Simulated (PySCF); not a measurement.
PySCF input (HF/def2-TZVPD):

```python
from pyscf import gto, scf, dft

mol = gto.M(
    atom='''
    Sn    0.00977870   -0.00779143    0.36180530
    F     0.71090659    1.33897926   -0.99659424
    F    -0.76523270   -1.29569354   -1.01343518
    ''',
    basis='def2-tzvpd',
    ecp='def2-tzvp',
    charge=-1,
    spin=1,
    verbose=4,
)

mf = scf.UHF(mol).density_fit(auxbasis='def2-universal-jkfit')
mf.conv_tol = 1e-9
mf.max_cycle = 100
mf.max_memory = 1500
mf.kernel()
if not mf.converged:
    mf = mf.newton()
    mf.kernel(mf.make_rdm1())
for _ in range(2):
    mo, _, stable, _ = mf.stability(return_status=True)
    if stable:
        break
    mf.kernel(mf.make_rdm1(mo, mf.mo_occ))
mf.analyze()
```

Output (the printed HOMO-LUMO gap runs from the alpha HOMO to the beta LUMO, 0.2096 hartree; the alpha LUMO lies slightly lower, at 0.2044 hartree):

```
ECP def2-tzvp not found for  F
PySCF version 2.14.0

[INPUT] verbose = 4
[INPUT] num. atoms = 3
[INPUT] num. electrons = 41
[INPUT] charge = -1
[INPUT] spin (= nelec alpha-beta = 2S) = 1
[INPUT] symmetry False subgroup None
[INPUT] Mole.unit = angstrom
[INPUT] Symbol           X                Y                Z      unit          X                Y                Z       unit  Magmom
[INPUT]  1 Sn     0.009778700000  -0.007791430000   0.361805300000 AA    0.018479064854  -0.014723668819   0.683712927416 Bohr   0.0
[INPUT]  2 F      0.710906590000   1.338979260000  -0.996594240000 AA    1.343418755248   2.530304087873  -1.883290170919 Bohr   0.0
[INPUT]  3 F     -0.765232700000  -1.295693540000  -1.013435180000 AA   -1.446080224561  -2.448505931968  -1.915114935199 Bohr   0.0

nuclear repulsion = 117.051279183839
number of shells = 46
number of NR pGTOs = 207
number of NR cGTOs = 136
basis = def2-tzvpd
ecp = def2-tzvp

******** <class 'pyscf.df.df_jk.DFUHF'> ********
method = DFUHF
initial guess = minao
damping factor = 0
level_shift factor = 0
DIIS = <class 'pyscf.scf.diis.CDIIS'>
diis_start_cycle = 1
diis_space = 8
diis_damp = 0
SCF conv_tol = 1e-09
SCF conv_tol_grad = None
SCF max_cycles = 100
direct_scf = False
number electrons alpha = 21  beta = 20
Set gradient conv threshold to 3.16228e-05
******** <class 'pyscf.df.df.DF'> ********
auxbasis = def2-universal-jkfit
init E= -374.432992707083
  alpha nocc = 21  HOMO = -0.511763869287375  LUMO = -0.41801594399041
  beta  nocc = 20  HOMO = -0.858268944996833  LUMO = -0.511763869287375

WARN: HOMO -0.511763869287375 >= LUMO -0.511763869287375

cycle= 1 E= -411.881449948701  delta_E= -37.4  |g|= 1.47  |ddm|= 22.2
  alpha nocc = 21  HOMO = 0.0613734715828187  LUMO = 0.227897797293511
  beta  nocc = 20  HOMO = -0.0244932513614486  LUMO = 0.214356568086683
  HOMO = 0.0613734715828  LUMO = 0.214356568087  gap/eV = 4.16288
cycle= 2 E= -412.322208561034  delta_E= -0.441  |g|= 0.691  |ddm|= 3.28
  alpha nocc = 21  HOMO = -0.040354636935966  LUMO = 0.218115725038603
  beta  nocc = 20  HOMO = -0.161553257012287  LUMO = 0.210100190301898
  HOMO = -0.040354636936  LUMO = 0.210100190302  gap/eV = 6.81522
cycle= 3 E= -412.429980726645  delta_E= -0.108  |g|= 0.0872  |ddm|= 0.663
  alpha nocc = 21  HOMO = -0.0533390980344031  LUMO = 0.215346143259685
  beta  nocc = 20  HOMO = -0.177099052430798  LUMO = 0.210456113981969
  HOMO = -0.0533390980344  LUMO = 0.210456113982  gap/eV = 7.17823
cycle= 4 E= -412.433008049505  delta_E= -0.00303  |g|= 0.0388  |ddm|= 0.132
  alpha nocc = 21  HOMO = -0.0532714856206695  LUMO = 0.215619183100478
  beta  nocc = 20  HOMO = -0.179354535937289  LUMO = 0.210268478516041
[...]
  beta  nocc = 20  HOMO = -0.185657554519384  LUMO = 0.209647296831151
  HOMO = -0.0544662417117  LUMO = 0.209647296831  gap/eV = 7.18690
Extra cycle  E= -412.433808960314  delta_E= -7.28e-12  |g|= 1.98e-06  |ddm|= 4.36e-06
converged SCF energy = -412.433808960314  <S^2> = 0.77420763  2S+1 = 2.0240629
uhf_internal: lowest eigs of H = [0.1357598  0.15793742 0.19469122]
<class 'pyscf.df.df_jk.DFUHF'> wavefunction is stable in the internal stability analysis
**** SCF Summaries ****
Total Energy =                        -412.433808960313740
Nuclear Repulsion Energy =             117.051279183839057
One-electron Energy =                 -899.003587353955140
Two-electron Energy =                  369.518499209802371
Two-electron Coulomb Energy =          407.108384540277484
DFT Exchange-Correlation Energy =      -37.589885330475113
HOMO-LUMO gap [eV] =                     7.186895450397900
**** MO energy ****
                             alpha | beta                alpha | beta
MO #1   energy= -26.0174701080025  | -26.0156307547593  occ= 1 | 1
MO #2   energy= -26.0174669529033  | -26.0156268788646  occ= 1 | 1
MO #3   energy= -5.66291044624788  | -5.66043636691599  occ= 1 | 1
MO #4   energy= -3.85289667512165  | -3.85118770242073  occ= 1 | 1
MO #5   energy= -3.85062723993544  | -3.84949438708534  occ= 1 | 1
MO #6   energy= -3.84806307594062  | -3.84359899199153  occ= 1 | 1
MO #7   energy= -1.29378618180278  | -1.28931099630281  occ= 1 | 1
MO #8   energy= -1.2928609523322   | -1.28816542700539  occ= 1 | 1
MO #9   energy= -1.11657885437025  | -1.11623574466122  occ= 1 | 1
MO #10  energy= -1.11626670283802  | -1.1126736023034   occ= 1 | 1
MO #11  energy= -1.11410843689324  | -1.11011916171206  occ= 1 | 1
MO #12  energy= -1.11268425619717  | -1.10836276359086  occ= 1 | 1
MO #13  energy= -1.10820568966276  | -1.10669904175135  occ= 1 | 1
MO #14  energy= -0.469110410944957 | -0.452203735854969 occ= 1 | 1
MO #15  energy= -0.394136098194477 | -0.391805735255433 occ= 1 | 1
MO #16  energy= -0.39276456440982  | -0.384948052530538 occ= 1 | 1
MO #17  energy= -0.386272914814897 | -0.376965448768133 occ= 1 | 1
MO #18  energy= -0.382594092709333 | -0.368108053711612 occ= 1 | 1
MO #19  energy= -0.365553566016334 | -0.364045739562945 occ= 1 | 1
MO #20  energy= -0.226511072469869 | -0.185657554519384 occ= 1 | 1
MO #21  energy= -0.0544662417117081 | 0.209647296831151  occ= 1 | 0
MO #22  energy= 0.204419765524992  | 0.215380406696397  occ= 0 | 0
MO #23  energy= 0.210478262009533  | 0.217103325529735  occ= 0 | 0
MO #24  energy= 0.218836153448017  | 0.226903071532323  occ= 0 | 0
MO #25  energy= 0.254852410805598  | 0.260791613469582  occ= 0 | 0
MO #26  energy= 0.260772719139804  | 0.270009860577427  occ= 0 | 0
MO #27  energy= 0.264473901950858  | 0.274689678006518  occ= 0 | 0
MO #28  energy= 0.267241734859711  | 0.276345277305032  occ= 0 | 0
MO #29  energy= 0.275388336891206  | 0.281211307256416  occ= 0 | 0
MO #30  energy= 0.325489335457634  | 0.338465239171734  occ= 0 | 0
MO #31  energy= 0.330440310174577  | 0.352866681565436  occ= 0 | 0
MO #32  energy= 0.34411799215214   | 0.366905457616696  occ= 0 | 0
MO #33  energy= 0.379066367582004  | 0.379763052233887  occ= 0 | 0
MO #34  energy= 0.382972909510852  | 0.385070585212066  occ= 0 | 0
MO #35  energy= 0.383546584230788  | 0.385349942503759  occ= 0 | 0
MO #36  energy= 0.388388542145153  | 0.405767209242955  occ= 0 | 0
MO #37  energy= 0.435695565823634  | 0.437743935104019  occ= 0 | 0
MO #38  energy= 0.439865166526439  | 0.446927279348338  occ= 0 | 0
MO #39  energy= 0.544281136453698  | 0.551455901581843  occ= 0 | 0
MO #40  energy= 0.574777058954002  | 0.586917652660027  occ= 0 | 0
MO #41  energy= 0.575990550788252  | 0.609714657232573  occ= 0 | 0
MO #42  energy= 0.586109700575084  | 0.611209387173417  occ= 0 | 0
MO #43  energy= 0.597419808549254  | 0.619618242247719  occ= 0 | 0
MO #44  energy= 0.620400695565155  | 0.640613921758505  occ= 0 | 0
MO #45  energy= 0.673952351287607  | 0.681138540342164  occ= 0 | 0
MO #46  energy= 0.692035217432199  | 0.701161354413234  occ= 0 | 0
MO #47  energy= 0.76242027998007   | 0.767583770795301  occ= 0 | 0
MO #48  energy= 0.803520634659247  | 0.809570164722938  occ= 0 | 0
MO #49  energy= 0.854999000389022  | 0.856637505910896  occ= 0 | 0
MO #50  energy= 0.904851682738476  | 0.906349414199818  occ= 0 | 0
MO #51  energy= 0.927677870135911  | 0.931545025360947  occ= 0 | 0
MO #52  energy= 0.930592109944975  | 0.938426499278351  occ= 0 | 0
MO #53  energy= 0.943531950936469  | 0.94719898767275   occ= 0 | 0
MO #54  energy= 0.946095465829597  | 0.94835264099928   occ= 0 | 0
MO #55  energy= 0.980863830330719  | 0.981916602282961  occ= 0 | 0
MO #56  energy= 1.01643487059637   | 1.01707296503883   occ= 0 | 0
MO #57  energy= 1.08425376426453   | 1.11749966875653   occ= 0 | 0
MO #58  energy= 1.12836185797356   | 1.13753650093309   occ= 0 | 0
MO #59  energy= 1.13679074115937   | 1.14438780405207   occ= 0 | 0
MO #60  energy= 1.14278253797056   | 1.15538963784112   occ= 0 | 0
MO #61  energy= 1.1636052795462    | 1.17198559460506   occ= 0 | 0
MO #62  energy= 1.17942204066917   | 1.1909997981276    occ= 0 | 0
MO #63  energy= 1.19531952880029   | 1.20263535408486   occ= 0 | 0
MO #64  energy= 1.23749216568469   | 1.25095141600609   occ= 0 | 0
MO #65  energy= 1.37935350997355   | 1.38636293853172   occ= 0 | 0
MO #66  energy= 1.38230803473523   | 1.3904547926276    occ= 0 | 0
MO #67  energy= 1.45123250641001   | 1.45885264962599   occ= 0 | 0
MO #68  energy= 1.45942075060069   | 1.4652676170966    occ= 0 | 0
MO #69  energy= 1.46438602570775   | 1.47277886928163   occ= 0 | 0
MO #70  energy= 1.46803572486056   | 1.47340668362332   occ= 0 | 0
MO #71  energy= 1.52285451494683   | 1.52608632913201   occ= 0 | 0
MO #72  energy= 1.5251874725704    | 1.52692116956391   occ= 0 | 0
MO #73  energy= 1.55915798782305   | 1.56434513848735   occ= 0 | 0
MO #74  energy= 1.56303335014817   | 1.5786563404766    occ= 0 | 0
MO #75  energy= 1.64382830463023   | 1.66174689313916   occ= 0 | 0
MO #76  energy= 1.64541082463902   | 1.6632525458311    occ= 0 | 0
MO #77  energy= 1.66428961586529   | 1.66495690186305   occ= 0 | 0
MO #78  energy= 1.84115560399364   | 1.84935290488815   occ= 0 | 0
MO #79  energy= 2.02062968878974   | 2.02118908695784   occ= 0 | 0
MO #80  energy= 2.7724525955689    | 2.77418496179993   occ= 0 | 0
MO #81  energy= 2.78464554522889   | 2.78547410731961   occ= 0 | 0
MO #82  energy= 2.79059847981775   | 2.79211601608548   occ= 0 | 0
MO #83  energy= 2.813656349764     | 2.81584420029131   occ= 0 | 0
MO #84  energy= 2.81634712238148   | 2.81893610793947   occ= 0 | 0
MO #85  energy= 2.82305546951211   | 2.82532470712033   occ= 0 | 0
MO #86  energy= 2.82364450249949   | 2.82617141505783   occ= 0 | 0
MO #87  energy= 2.82979096020901   | 2.83035555140465   occ= 0 | 0
MO #88  energy= 2.85449680650136   | 2.85663122143244   occ= 0 | 0
MO #89  energy= 2.8713197099737    | 2.87493651852343   occ= 0 | 0
MO #90  energy= 2.8860686093574    | 2.890561075626     occ= 0 | 0
MO #91  energy= 2.90376006553287   | 2.90997869198765   occ= 0 | 0
MO #92  energy= 2.98185863406772   | 2.98583972832918   occ= 0 | 0
MO #93  energy= 2.98620507227831   | 2.98837674407837   occ= 0 | 0
MO #94  energy= 3.06428502713518   | 3.06484910864993   occ= 0 | 0
MO #95  energy= 3.06651959351369   | 3.06713995421106   occ= 0 | 0
MO #96  energy= 3.20537930962405   | 3.20730717752825   occ= 0 | 0
MO #97  energy= 4.06901687251779   | 4.07264826810503   occ= 0 | 0
MO #98  energy= 4.07010328516389   | 4.07477805812853   occ= 0 | 0
MO #99  energy= 4.08614804176843   | 4.09189513297704   occ= 0 | 0
MO #100 energy= 4.11846490704852   | 4.12122681219032   occ= 0 | 0
MO #101 energy= 4.12559943328966   | 4.1263501816747    occ= 0 | 0
MO #102 energy= 4.32219989826564   | 4.32400926389106   occ= 0 | 0
MO #103 energy= 4.41826949123407   | 4.42005413732797   occ= 0 | 0
MO #104 energy= 4.80242475168554   | 4.80446746517712   occ= 0 | 0
[...]
```
